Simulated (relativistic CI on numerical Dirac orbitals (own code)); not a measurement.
# One change at a time: Pa84+

Base calculation: Dirac-Coulomb-Breit CI, orbitals from a KLI potential per configuration, model QED (radiative potential, 1s self-energy scaled to tabulated hydrogen-like ionisation energies), unscaled Slater integrals.

CI space (outside the closed core 1s2): 2s²2p³, 2s2p⁴, 2p⁵, 2s²2p²3s, 2s²2p²3p, 2p⁴3s, 2s²2p²3d, 2p⁴3p, 2p⁴3d, 2s2p³3s, 2s2p³3p, 2s2p³3d, 2s²2p²4s, 2s²2p²4p, 2s²2p²4d, 2s²2p²4f, 2s²2p3s², 2s²2p3s3p, 2s²2p3s3d, 2s²2p²5s, 2s²2p3p², 2s²2p²5p, 2s²2p²5d, 2s²2p²5f, 2s²2p²5g, 2s2p³4s, 2s²2p3p3d, 2s2p³4p, 2s2p³4d, 2s2p²3s², 2s²2p3d², 2s2p³4f, 2s2p²3s3p, 2s2p²3s3d, 2s2p²3p², 2s2p²3p3d. Levels of other configurations are missing.

Variants: (1) configuration mixing switched off; (2) Breit term removed. Shifts of the energy above 2s²2p³ ²P°3/2, in eV, for the lowest level and the first level of each name with at least 55 % of one term (blank where a level changes its place among those of its configuration and J or its character, or is not in the variant):

```
          Level     Base  Δ(1)   Δ(2)
  2s²2p³ ²P°3/2      0.0   0.0    0.0
  2s²2p³ ⁴S°3/2   3738.1  -1.8  +42.0
  2s²2p³ ²D°5/2   3759.5  -1.7  +61.5
  2s²2p³ ²P°1/2   3836.1  -0.1  +36.3
    2s2p⁴ ⁴P5/2   4231.1  -1.9  +16.1
    2s2p⁴ ²S1/2   4376.0  -1.5   -4.9
    2s2p⁴ ⁴P3/2   8011.2  -2.5  +45.5
    2s2p⁴ ²D5/2   8055.1  -2.3  +67.0
    2s2p⁴ ²P1/2   8153.6  -2.0  +44.7
    2s2p⁴ ²D3/2   8157.6  -1.9  +55.4
     2p⁵ ²P°3/2   8702.0  -8.6  +10.5
     2p⁵ ²P°1/2  12484.2  -3.4  +52.4
 2s²2p²3s ⁴P3/2  16979.4  +0.2  +66.1
 2s²2p²3s ²P1/2  16993.0  -0.4  +66.4
 2s²2p²3s ²D5/2  16997.7  -0.3  +83.1
 2s²2p²3s ²D3/2  17007.8   0.0  +80.3
2s²2p²3p ²F°7/2  18248.3  -1.1  +86.7
2s²2p²3p ²D°5/2  18288.2  -0.9  +82.4
 2s²2p²3d ⁴D1/2  18376.9  -1.8  +65.2
 2s²2p²3d ²G7/2  18382.8  -1.7  +89.7
 2s²2p²3d ²G9/2  18637.8  -2.0  +92.9
 2s²2p²3d ²F7/2  18668.8  +0.4  +95.6
```

At this charge energies of transitions that change n are usually good to better than 1 %, and those within a shell (Δn = 0) to a few per cent.

Ionisation energy from the two ground configurations alone: base 25961.4 eV; Breit term removed 25992.3 eV. The NIST ASD value (theoretical) is 25970 eV.

LS names give the leading component of a level, which can be under half, so a name can repeat, a term be missing and a line seem to break the LS rules.

Cost: 3 timed runs behind this took 0.78 to 2 s of wall time each, on one thread (processor not recorded).
